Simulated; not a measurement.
Species: B V. Configuration: 2p1 (not the ground configuration). All-electron calculation, scalar-relativistic Kohn-Sham, BLYP, spin-polarised, spherical densities, point nucleus; open shells are filled with parallel spins first. Program: a radial shooting solver on a logarithmic mesh with Libxc functionals.

Normalised radial functions P(r) = r R(r), r in bohr:

```
   r/bohr * 2p up (the largest magnitude, 0.989, reaches the edge; | marks zero)
  0.01331 *
  0.01465 *
    0.016 *
  0.01761 *
  0.01923 *
  0.02117 *
   0.0233 *
  0.02545 *
  0.02801 *
  0.03083 |*
  0.03367 |*
  0.03706 |*
   0.0408 |*
  0.04455 |*
  0.04904 |*
  0.05355 | *
  0.05895 | *
  0.06489 | *
  0.07085 |  *
  0.07799 |  *
  0.08585 |   *
  0.09375 |   *
   0.1032 |    *
   0.1136 |     *
    0.124 |      *
   0.1365 |       *
   0.1491 |         *
   0.1641 |          *
   0.1807 |            *
   0.1973 |              *
   0.2172 |                *
    0.239 |                   *
    0.261 |                     *
   0.2873 |                        *
   0.3138 |                           *
   0.3454 |                               *
   0.3802 |                                  *
   0.4151 |                                      *
    0.457 |                                         *
    0.503 |                                             *
   0.5493 |                                                *
   0.6046 |                                                  *
   0.6656 |                                                    *
   0.7268 |                                                      *
      0.8 |                                                      *
   0.8736 |                                                      *
   0.9616 |                                                    *
    1.059 |                                                 *
    1.156 |                                              *
    1.272 |                                          *
    1.401 |                                    *
    1.529 |                               *
    1.684 |                          *
    1.853 |                    *
    2.024 |                *
    2.228 |           *
    2.432 |        *
    2.677 |     *
    2.947 |   *
    3.218 | *
    3.543 |*
```

2p up: eigenvalue -75.812 eV, 0 radial nodes, <r> = 1.00 bohr, 90 % of the charge inside 1.60 bohr.

Cost: the run behind this took 0.02 s on one thread (processor not recorded).
